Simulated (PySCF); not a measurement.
PySCF input file for SeBr₂, SMILES Br[Se]Br, ωB97X/def2-TZVPD. Geometry: PBE0-D3(BJ)/def2-SVP.

```python
import numpy as np
from pyscf import gto, scf, dft, lo
from pyscf.data import radii
from pyscf.prop.polarizability import rks as pol

mol = gto.M(
    atom='''
    Se    0.00000000    0.00000000    0.97369277
    Br    0.00000000    1.80876230   -0.47293649
    Br    0.00000000   -1.80876230   -0.47293649
    ''',
    basis='def2-TZVPD',
    charge=0,
    spin=0,
    symmetry=True,
    max_memory=1600,
    verbose=4,
)
mf = dft.RKS(mol, xc='wb97x').density_fit(auxbasis='def2-universal-jkfit')
mf.grids.level = 3
mf.conv_tol = 1e-10
mf.max_cycle = 100
mf.kernel()
mf.analyze()

# [left out here: the lines that compute and print the populations, bond orders and multipoles]
```

Output:

```
PySCF version 2.14.0

[INPUT] verbose = 4
[INPUT] num. atoms = 3
[INPUT] num. electrons = 104
[INPUT] charge = 0
[INPUT] spin (= nelec alpha-beta = 2S) = 0
[INPUT] symmetry True subgroup None
[INPUT] Mole.unit = angstrom
[INPUT] Symbol           X                Y                Z      unit          X                Y                Z       unit  Magmom
[INPUT]  1 Se     0.000000000000   0.000000000000   0.973692770000 AA    0.000000000000   0.000000000000   1.840012664769 Bohr   0.0
[INPUT]  2 Br     0.000000000000   1.808762300000  -0.472936490000 AA    0.000000000000   3.418065371438  -0.893720440413 Bohr   0.0
[INPUT]  3 Br     0.000000000000  -1.808762300000  -0.472936490000 AA    0.000000000000  -3.418065371438  -0.893720440413 Bohr   0.0

nuclear repulsion = 722.969941383297
point group symmetry = C2v
symmetry origin: [ 0.00000000e+00  0.00000000e+00 -2.18045315e-09]
symmetry axis x: [-1. -0. -0.]
symmetry axis y: [0. 1. 0.]
symmetry axis z: [0. 0. 1.]
num. orbitals of irrep A1 = 63
num. orbitals of irrep A2 = 25
num. orbitals of irrep B1 = 32
num. orbitals of irrep B2 = 51
number of shells = 57
number of NR pGTOs = 336
number of NR cGTOs = 171
basis = def2-TZVPD
ecp = {}


[settings echo left out]
init E= -7547.13914279648
HOMO (B1) = -0.244888199873561  LUMO (A1) = -0.118592031657275  gap/eV = 3.43669
cycle= 1 E= -7549.9275874588  delta_E= -2.79  |g|= 0.577  |ddm|= 2.01
HOMO (B1) = -0.376484662444872  LUMO (A1) = -0.0885435930438279  gap/eV = 7.83528
cycle= 2 E= -7549.94321669221  delta_E= -0.0156  |g|= 0.472  |ddm|= 0.604
HOMO (B1) = -0.336580216797893  LUMO (A1) = -0.0409591081773746  gap/eV = 8.04426
cycle= 3 E= -7549.97245349277  delta_E= -0.0292  |g|= 0.0592  |ddm|= 0.316
HOMO (B1) = -0.338543319948164  LUMO (A1) = -0.0399801499731254  gap/eV = 8.12432
cycle= 4 E= -7549.97291029156  delta_E= -0.000457  |g|= 0.0158  |ddm|= 0.0449
HOMO (B1) = -0.338072389743737  LUMO (A1) = -0.0384784724927147  gap/eV = 8.15237
cycle= 5 E= -7549.97299900155  delta_E= -8.87e-05  |g|= 0.00293  |ddm|= 0.0215
HOMO (B1) = -0.33831310092874  LUMO (A1) = -0.0386631963501776  gap/eV = 8.15389
cycle= 6 E= -7549.97301028029  delta_E= -1.13e-05  |g|= 0.00116  |ddm|= 0.00923
HOMO (B1) = -0.338175694572646  LUMO (A1) = -0.0385677768483337  gap/eV = 8.15275
cycle= 7 E= -7549.97301162879  delta_E= -1.35e-06  |g|= 0.000383  |ddm|= 0.00314
HOMO (B1) = -0.338190037321077  LUMO (A1) = -0.0385793799733216  gap/eV = 8.15282
cycle= 8 E= -7549.97301182256  delta_E= -1.94e-07  |g|= 0.000119  |ddm|= 0.00137
HOMO (B1) = -0.338180225942391  LUMO (A1) = -0.0385754057645515  gap/eV = 8.15266
cycle= 9 E= -7549.97301183592  delta_E= -1.34e-08  |g|= 2.2e-05  |ddm|= 0.000359
HOMO (B1) = -0.338179415303506  LUMO (A1) = -0.0385757350448142  gap/eV = 8.15263
cycle= 10 E= -7549.97301183637  delta_E= -4.47e-10  |g|= 7.86e-06  |ddm|= 6.15e-05
HOMO (B1) = -0.338177967482113  LUMO (A1) = -0.0385740227312397  gap/eV = 8.15264
cycle= 11 E= -7549.97301183637  delta_E= -1.82e-12  |g|= 3.03e-06  |ddm|= 1.19e-05
HOMO (B1) = -0.3381782394569  LUMO (A1) = -0.0385743446940996  gap/eV = 8.15264
Extra cycle  E= -7549.97301183638  delta_E= -5.46e-12  |g|= 2.19e-06  |ddm|= 4.57e-06
converged SCF energy = -7549.97301183638
**** SCF Summaries ****
Total Energy =                       -7549.973011836375917
Nuclear Repulsion Energy =             722.969941383297396
One-electron Energy =               -11949.503548657585270
Two-electron Energy =                 3676.560595437912070
Two-electron Coulomb Energy =         3946.449804068660342
DFT Exchange-Correlation Energy =     -269.889208630748442
HOMO-LUMO gap [eV] =                     8.152637233486011
Wave-function symmetry = A1
occupancy for each irrep:     A1   A2   B1   B2
                              21    6    9   16
**** MO energy ****
MO #1 (B2 #1), energy= -482.661014690705 occ= 2
MO #2 (A1 #1), energy= -482.661013782183 occ= 2
MO #3 (A1 #2), energy= -453.762438532925 occ= 2
MO #4 (B2 #2), energy= -62.5377832812262 occ= 2
MO #5 (A1 #3), energy= -62.5377797967677 occ= 2
MO #6 (A1 #4), energy= -58.1678475909342 occ= 2
MO #7 (A1 #5), energy= -56.3549731835241 occ= 2
MO #8 (B2 #3), energy= -56.3549728322829 occ= 2
MO #9 (A1 #6), energy= -56.3509365818245 occ= 2
MO #10 (B2 #4), energy= -56.350932642196 occ= 2
MO #11 (A2 #1), energy= -56.3504455371877 occ= 2
MO #12 (B1 #1), energy= -56.3504439196434 occ= 2
MO #13 (B2 #5), energy= -52.2225498995075 occ= 2
MO #14 (A1 #7), energy= -52.2215123116224 occ= 2
MO #15 (B1 #2), energy= -52.2164175792864 occ= 2
MO #16 (B2 #6), energy= -8.8161431831768 occ= 2
MO #17 (A1 #8), energy= -8.81613443667901 occ= 2
MO #18 (A1 #9), energy= -7.98913327565502 occ= 2
MO #19 (B2 #7), energy= -6.65034088761476 occ= 2
MO #20 (A1 #10), energy= -6.65034043849191 occ= 2
MO #21 (A1 #11), energy= -6.63776747538102 occ= 2
MO #22 (B2 #8), energy= -6.63776717198857 occ= 2
MO #23 (A2 #2), energy= -6.63624771706284 occ= 2
MO #24 (B1 #3), energy= -6.63624700798021 occ= 2
[...]
MO #148 (B2 #45), energy= 2.00659285558078 occ= 0
MO #149 (A2 #22), energy= 2.0142060106007 occ= 0
MO #150 (B1 #29), energy= 2.0153726195948 occ= 0
MO #151 (A1 #55), energy= 2.08082717437757 occ= 0
MO #152 (B2 #46), energy= 2.5878601161055 occ= 0
MO #153 (A1 #56), energy= 2.63799788549891 occ= 0
MO #154 (A1 #57), energy= 3.6334564278117 occ= 0
MO #155 (A2 #23), energy= 3.63806328110771 occ= 0
MO #156 (B1 #30), energy= 3.63956046932375 occ= 0
MO #157 (A1 #58), energy= 3.70143396925966 occ= 0
MO #158 (B2 #47), energy= 3.8249740025425 occ= 0
MO #159 (B1 #31), energy= 4.21324307293496 occ= 0
MO #160 (A1 #59), energy= 4.21343170130688 occ= 0
MO #161 (B2 #48), energy= 4.23097918127206 occ= 0
MO #162 (A2 #24), energy= 4.24250141453716 occ= 0
MO #163 (B1 #32), energy= 4.24548544704039 occ= 0
MO #164 (A1 #60), energy= 4.24798898827099 occ= 0
MO #165 (A2 #25), energy= 4.26984517216425 occ= 0
MO #166 (B2 #49), energy= 4.31095527303665 occ= 0
MO #167 (A1 #61), energy= 4.38740380363954 occ= 0
MO #168 (B2 #50), energy= 4.52832306648603 occ= 0
MO #169 (A1 #62), energy= 6.74608803265102 occ= 0
MO #170 (A1 #63), energy= 7.55731820156386 occ= 0
MO #171 (B2 #51), energy= 7.62012252404501 occ= 0
 ** Mulliken pop on meta-lowdin orthogonal AOs  **
 ** Mulliken pop  **
pop of  0 Se 1s           1.99997
pop of  0 Se 2s           1.99962
pop of  0 Se 3s           1.99874
pop of  0 Se 4s           1.86962
pop of  0 Se 5s           0.00303
pop of  0 Se 6s           0.00162
pop of  0 Se 7s           0.00057
pop of  0 Se 2px          1.99999
pop of  0 Se 2py          1.99998
pop of  0 Se 2pz          1.99998
pop of  0 Se 3px          1.99986
pop of  0 Se 3py          1.99973
pop of  0 Se 3pz          1.99975
pop of  0 Se 4px          1.98415
pop of  0 Se 4py          0.79009
pop of  0 Se 4pz          1.03556
pop of  0 Se 5px          0.00214
pop of  0 Se 5py          0.01096
pop of  0 Se 5pz          0.00515
pop of  0 Se 6px          0.00054
pop of  0 Se 6py          0.00049
pop of  0 Se 6pz          0.00020
pop of  0 Se 7px          0.00040
pop of  0 Se 7py          0.00101
pop of  0 Se 7pz          0.00024
pop of  0 Se 3dxy         1.99990
pop of  0 Se 3dyz         1.99986
pop of  0 Se 3dz^2        1.99989
pop of  0 Se 3dxz         1.99991
pop of  0 Se 3dx2-y2      1.99989
pop of  0 Se 4dxy         0.00457
pop of  0 Se 4dyz         0.01423
pop of  0 Se 4dz^2        0.00811
pop of  0 Se 4dxz         0.00377
pop of  0 Se 4dx2-y2      0.00801
pop of  0 Se 5dxy         0.00001
pop of  0 Se 5dyz         0.00023
pop of  0 Se 5dz^2        0.00017
pop of  0 Se 5dxz         0.00005
pop of  0 Se 5dx2-y2      0.00008
pop of  0 Se 6dxy         0.00011
pop of  0 Se 6dyz         0.00006
pop of  0 Se 6dz^2        0.00016
pop of  0 Se 6dxz         0.00022
pop of  0 Se 6dx2-y2      0.00014
pop of  0 Se 7dxy         0.00005
pop of  0 Se 7dyz         0.00011
pop of  0 Se 7dz^2        0.00011
pop of  0 Se 7dxz         0.00017
pop of  0 Se 7dx2-y2      0.00004
pop of  0 Se 4f-3         0.00085
pop of  0 Se 4f-2         0.00048
pop of  0 Se 4f-1         0.00094
pop of  0 Se 4f+0         0.00031
pop of  0 Se 4f+1         0.00022
pop of  0 Se 4f+2         0.00168
pop of  0 Se 4f+3         0.00088
pop of  1 Br 1s           1.99997
pop of  1 Br 2s           1.99928
pop of  1 Br 3s           1.99843
pop of  1 Br 4s           1.94188
pop of  1 Br 5s           0.00265
pop of  1 Br 6s           0.00187
pop of  1 Br 7s           0.00071
pop of  1 Br 2px          1.99998
pop of  1 Br 2py          1.99998
pop of  1 Br 2pz          1.99998
pop of  1 Br 3px          1.99981
pop of  1 Br 3py          1.99969
pop of  1 Br 3pz          1.99973
pop of  1 Br 4px          1.99335
pop of  1 Br 4py          1.47889
pop of  1 Br 4pz          1.67614
pop of  1 Br 5px          0.00214
pop of  1 Br 5py          0.00385
pop of  1 Br 5pz          0.00278
pop of  1 Br 6px          0.00036
pop of  1 Br 6py          0.00039
pop of  1 Br 6pz          0.00048
pop of  1 Br 7px          0.00023
pop of  1 Br 7py          0.00043
pop of  1 Br 7pz          0.00034
pop of  1 Br 3dxy         1.99993
pop of  1 Br 3dyz         1.99992
pop of  1 Br 3dz^2        1.99993
pop of  1 Br 3dxz         1.99994
pop of  1 Br 3dx2-y2      1.99993
pop of  1 Br 4dxy         0.00257
pop of  1 Br 4dyz         0.00733
pop of  1 Br 4dz^2        0.00220
pop of  1 Br 4dxz         0.00190
pop of  1 Br 4dx2-y2      0.00409
pop of  1 Br 5dxy         0.00003
pop of  1 Br 5dyz         0.00009
pop of  1 Br 5dz^2        0.00046
pop of  1 Br 5dxz         0.00009
pop of  1 Br 5dx2-y2      0.00029
pop of  1 Br 6dxy         0.00007
pop of  1 Br 6dyz         0.00012
pop of  1 Br 6dz^2        0.00033
pop of  1 Br 6dxz         0.00010
pop of  1 Br 6dx2-y2      0.00009
pop of  1 Br 7dxy         0.00007
pop of  1 Br 7dyz         0.00003
pop of  1 Br 7dz^2        0.00017
pop of  1 Br 7dxz         0.00006
pop of  1 Br 7dx2-y2      0.00004
pop of  1 Br 4f-3         0.00032
pop of  1 Br 4f-2         0.00035
pop of  1 Br 4f-1         0.00058
pop of  1 Br 4f+0         0.00027
pop of  1 Br 4f+1         0.00005
pop of  1 Br 4f+2         0.00076
pop of  1 Br 4f+3         0.00024
pop of  2 Br 1s           1.99997
pop of  2 Br 2s           1.99928
pop of  2 Br 3s           1.99843
pop of  2 Br 4s           1.94188
pop of  2 Br 5s           0.00265
pop of  2 Br 6s           0.00187
pop of  2 Br 7s           0.00071
pop of  2 Br 2px          1.99998
pop of  2 Br 2py          1.99998
pop of  2 Br 2pz          1.99998
pop of  2 Br 3px          1.99981
pop of  2 Br 3py          1.99969
pop of  2 Br 3pz          1.99973
pop of  2 Br 4px          1.99335
pop of  2 Br 4py          1.47889
pop of  2 Br 4pz          1.67614
pop of  2 Br 5px          0.00214
pop of  2 Br 5py          0.00385
pop of  2 Br 5pz          0.00278
pop of  2 Br 6px          0.00036
pop of  2 Br 6py          0.00039
pop of  2 Br 6pz          0.00048
pop of  2 Br 7px          0.00023
pop of  2 Br 7py          0.00043
pop of  2 Br 7pz          0.00034
pop of  2 Br 3dxy         1.99993
pop of  2 Br 3dyz         1.99992
pop of  2 Br 3dz^2        1.99993
pop of  2 Br 3dxz         1.99994
pop of  2 Br 3dx2-y2      1.99993
pop of  2 Br 4dxy         0.00257
pop of  2 Br 4dyz         0.00733
pop of  2 Br 4dz^2        0.00220
pop of  2 Br 4dxz         0.00190
pop of  2 Br 4dx2-y2      0.00409
pop of  2 Br 5dxy         0.00003
pop of  2 Br 5dyz         0.00009
pop of  2 Br 5dz^2        0.00046
pop of  2 Br 5dxz         0.00009
pop of  2 Br 5dx2-y2      0.00029
pop of  2 Br 6dxy         0.00007
pop of  2 Br 6dyz         0.00012
pop of  2 Br 6dz^2        0.00033
pop of  2 Br 6dxz         0.00010
pop of  2 Br 6dx2-y2      0.00009
pop of  2 Br 7dxy         0.00007
pop of  2 Br 7dyz         0.00003
pop of  2 Br 7dz^2        0.00017
pop of  2 Br 7dxz         0.00006
pop of  2 Br 7dx2-y2      0.00004
pop of  2 Br 4f-3         0.00032
pop of  2 Br 4f-2         0.00035
pop of  2 Br 4f-1         0.00058
pop of  2 Br 4f+0         0.00027
pop of  2 Br 4f+1         0.00005
pop of  2 Br 4f+2         0.00076
pop of  2 Br 4f+3         0.00024
 [note: PySCF takes these on meta-Lowdin orbitals]
 ** Mulliken atomic charges  **
charge of    0Se =      0.25140
charge of    1Br =     -0.12570
charge of    2Br =     -0.12570
Dipole moment(X, Y, Z, Debye):  0.00000, -0.00000,  0.67715
Mulliken charges [ 0.2142 -0.1071 -0.1071] spin [0. 0. 0.]
lowdin charges [-0.0631  0.0316  0.0316] spin [0. 0. 0.]
meta_lowdin charges [ 0.2514 -0.1257 -0.1257] spin [0. 0. 0.]
IAO charges [ 0.2372 -0.1186 -0.1186] spin [0. 0. 0.]
bond order Se1-Br2: Mayer 0.952, Wiberg (Lowdin) 2.349
bond order Se1-Br3: Mayer 0.952, Wiberg (Lowdin) 2.349
bond order Br2-Br3: Mayer 0.044, Wiberg (Lowdin) 0.363
dipole / D [0.     0.     0.6772] traceless quadrupole (Buckingham) / D A [[-4.3675  0.      0.    ]
 [ 0.      1.4565 -0.    ]
 [ 0.     -0.      2.9109]]
ESP charges [ 0.0932 -0.0466 -0.0466]
Isotropic polarizability 74.8230661469
Polarizability anisotropy 41.5412672458
```

The calculation finished and met its thresholds.

Cost: roughly 80 core-seconds.
